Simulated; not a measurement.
Input file:

```yaml
crystal:
  periodic: [false, false, false]
  atoms:
    - { symbol: Ge, position_ang: [0.0, 0.0, 0.0] }
    - { symbol: F, position_ang: [0.0, 0.0, 2.03] }
    - { symbol: F, position_ang: [1.5842, 0.0, -0.5594] }
    - { symbol: Cl, position_ang: [-1.0456, 1.8115, -0.7393] }
    - { symbol: Cl, position_ang: [-1.0456, -1.8115, -0.7393] }
    - { symbol: Br, position_ang: [-2.5623, 0.0, 0.8514] }
    - { symbol: H, position_ang: [-1.1858, 0.0, 1.9769] }
basis:
  gaussian: { orbitals: def2-SVP }
hamiltonian:
  xc: pbe
  dispersion: d4
relax:
  f_tol: 0.15
  max_steps: 25
  restrain:
    - { distance: [0, 5], at: 3.6, k: 30.0 }
    - { distance: [6, 1], at: 2.12, k: 30.0 }
    - { distance: [0, 1], at: 1.68, k: 30.0 }
    - { distance: [6, 5], at: 1.55, k: 30.0 }
```

Command:

```bash
$ dft run input.yaml --threads 4 --pin off --max-ram 5120MiB --backend cpu --events-out ev --progress --plain --runs-dir out
```

Hardware: 4 threads of Arm Neoverse V1, with other jobs on the host.

**Question.** Roughly how long does this run take, and how much memory?

**Answer.** 20 s, with a peak of 0.23 GiB, for 9 ionic steps.
